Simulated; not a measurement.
Ionisation ladder of platinum, from Pt44+ to Pt65+. Each ion is in the ground configuration listed by NIST, and IE = E(next ion) - E(this ion). Calculated with a radial shooting solver on a logarithmic mesh with Libxc functionals: non-relativistic Kohn-Sham, PBE, spin-polarised, spherical densities, point nucleus; open shells are filled with parallel spins first (spin-orbit coupling, left out, can overturn this in heavy ions); relativity is left out, which matters for an element this heavy.

species      configuration  E (hartree)  IE, Delta-SCF (eV)  -e(HOMO) (eV)     HOMO  IE, NIST (eV)       kind  error (eV)
Pt44+    [Ar] 3d10 4s2 4p4  -16035.9432              2256.7         2229.5  4p down           2291     theory       -34.3
Pt45+    [Ar] 3d10 4s2 4p3  -15953.0095              2327.9         2299.5    4p up           2350     theory       -22.1
Pt46+    [Ar] 3d10 4s2 4p2  -15867.4606              2384.5         2356.3    4p up           2536     theory      -151.5
Pt47+    [Ar] 3d10 4s2 4p1  -15779.8302              2440.5         2412.7    4p up           2603     theory      -162.5
Pt48+        [Ar] 3d10 4s2  -15690.1428              2586.1         2558.8       4s           2762     theory      -175.9
Pt49+        [Ar] 3d10 4s1  -15595.1041              2647.7         2620.2    4s up           2828  semi-emp.      -180.1
Pt50+            [Ar] 3d10  -15497.8013              4729.9         4663.2       3d           4715       exp.       +14.9
Pt51+             [Ar] 3d9  -15323.9824              4863.9         4796.7  3d down           4839     theory       +24.9
Pt52+             [Ar] 3d8  -15145.2373              4998.8         4931.2  3d down           4980     theory       +18.8
Pt53+             [Ar] 3d7  -14961.5331              5134.5         5066.6  3d down           5128     theory        +6.5
Pt54+             [Ar] 3d6  -14772.8434              5270.7         5202.5  3d down           5270     theory        +0.7
Pt55+             [Ar] 3d5  -14579.1500              5447.5         5377.0    3d up           5410     theory       +37.5
Pt56+             [Ar] 3d4  -14378.9568              5589.3         5518.2    3d up           5654     theory       -64.7
Pt57+             [Ar] 3d3  -14173.5550              5731.8         5660.4    3d up           5800     theory       -68.2
Pt58+             [Ar] 3d2  -13962.9137              5875.1         5803.4    3d up           5959     theory       -83.9
Pt59+             [Ar] 3d1  -13747.0085              6018.7         5946.9    3d up           6106     theory       -87.3
Pt60+                 [Ar]  -13525.8241              6411.2         6349.7       3p           6517     theory      -105.8
Pt61+         [Ne] 3s2 3p5  -13290.2165              6533.4         6472.5  3p down           6646     theory      -112.6
Pt62+         [Ne] 3s2 3p4  -13050.1179              6653.7         6594.0  3p down           6787     theory      -133.3
Pt63+         [Ne] 3s2 3p3  -12805.6005              6813.0         6750.2    3p up           6918     theory      -105.0
Pt64+         [Ne] 3s2 3p2  -12555.2281              6937.7         6875.6    3p up           7512     theory      -574.3
Pt65+         [Ne] 3s2 3p1  -12300.2720              7060.4         6999.5    3p up           7660     theory      -599.6

Reference values: NIST Atomic Spectra Database (exp. = measured, semi-emp. = semi-empirical, theory = theoretical value adopted there). Errors are taken from the NIST values before rounding. The ionisation energy per charge of the ion left behind rises most, in proportion, at Pt50+ ([Ar] 3d10), from 52.955 to 92.742 eV. Relativity is left out here, which matters for elements this heavy. Open shells are spherical and high-spin; term and fine-structure splittings are not resolved.

Time and hardware: 23 timed runs behind this needed 0.06 to 0.13 s of wall time each (median 0.09 s), on one thread (processor not recorded).
